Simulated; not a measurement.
`[SiH3]OP` + `[NH2][ZnH]` → `P[NH][ZnH]` + `O[SiH3]` at 500 K and 1 bar (ligand exchange at a P–O bond).

Isolated molecules relaxed with PBE0-D4/def2-TZVP; ΔE leaves out vibrations. CCSD(T)/CBS adds triple-zeta CCSD(T) − MP2 to the extrapolated MP2 energy (def2 sets, frozen cores). Scalar relativity is left out up to krypton. One conformer a species, not always the lowest.

```tsv
species	CCSD(T)/CBS energy (Eh)	H − E (kJ/mol)	S (J/(mol·K))
`[SiH3]OP`	-708.22479	160.8	373.7
`[NH2][ZnH]`	-1834.88092	106.3	294.3
`P[NH][ZnH]`	-2176.41496	140.0	359.7
`O[SiH3]`	-366.69042	127.5	292.9
```

H − E and S are ideal-gas, rigid-rotor, harmonic terms from PBE0-D4/def2-TZVP, for one conformer and one mirror image of each species. 1 Eh = 2625.50 kJ/mol, R = 8.31446 J/(mol·K).

Question: By hand: ΔE, ΔH, ΔS and ΔG.

Answer: ΔE = (-2176.41496) + (-366.69042) − (-708.22479) − (-1834.88092) = 0.00033 Eh = 0.9 kJ/mol. Δ(H − E) = 140.0 + 127.5 − 160.8 − 106.3 = 0.4, so ΔH = 1.3 kJ/mol. ΔS = 359.7 + 292.9 − 373.7 − 294.3 = -15.4 J/(mol·K). ΔG = 1.3 − 500 × (-15.4)/1000 = 9.0 kJ/mol.

Question: By hand: the equilibrium constant, and the temperature at which ΔG would vanish if ΔH and ΔS stayed fixed.

Answer: log₁₀ K = −ΔG/(RT ln 10) = -0.9. ΔH and −TΔS have one sign here, so there is no such temperature. One of them is within its doubt of zero, so this could turn.

TΔS isn't small against ΔH here. A doubt of 5 kJ/mol in ΔE shifts log₁₀ K by 0.5 here. Other conformers and mirror images would add mixing entropy, several J/(mol·K) or more a flexible species. Modes under 60 cm⁻¹, often nearly free rotors, make the harmonic entropy too high. These are equilibria of isolated gas molecules and say nothing of rates. Largest T1 diagnostic: 0.016 (customary marks: 0.02 for closed shells, 0.045 for open ones).

Wall-clock times of runs on species here (5 to 8 atoms): PBE0-D4/def2-TZVP relaxation (4 runs), 6 to 23 s each; PBE0-D4/def2-TZVP vibrational analysis (4 runs), 22 to 95 s each. They ran on 2 threads of AMD EPYC 7B13 or Arm Neoverse V1 (where recorded). Some hosts were shared, so the times are rough. The program was a development build.
